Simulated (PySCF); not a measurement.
Ti(Cl)(OH)3 (ClH₃O₃Ti), SMILES [Cl][Ti]([OH])([OH])[OH], multiplicity 1. Heavy atoms are numbered as in [Ti:1]([Cl:2])([OH:3])([OH:5])[OH:7]. Hydrogens are named by the atom that carries them.

Geometry optimised at r2SCAN-D4/def2-SVP. The multiplicity is an assumed one; no other spin state was optimised. The structure was generated by enumeration; whether it is a known compound was not checked. Other conformers were not sampled.

The numbers are results of ωB97X/def2-TZVP (PySCF), not measurements.

ESP charges are fitted to the potential on shells at 1.4 to 2.0 van der Waals radii. Atomic charges (e), one atom of each kind:

| atom | Mulliken | IAO | meta-Löwdin | Löwdin | ESP fit |
|---|---|---|---|---|---|
| Ti1 | 1.39 | 1.53 | 1.49 | 0.13 | 1.14 |
| Cl2 | -0.40 | -0.47 | -0.46 | 0.05 | -0.32 |
| O3 (OH) | -0.68 | -0.73 | -0.70 | -0.24 | -0.75 |
| H on O3 | 0.35 | 0.38 | 0.36 | 0.18 | 0.48 |
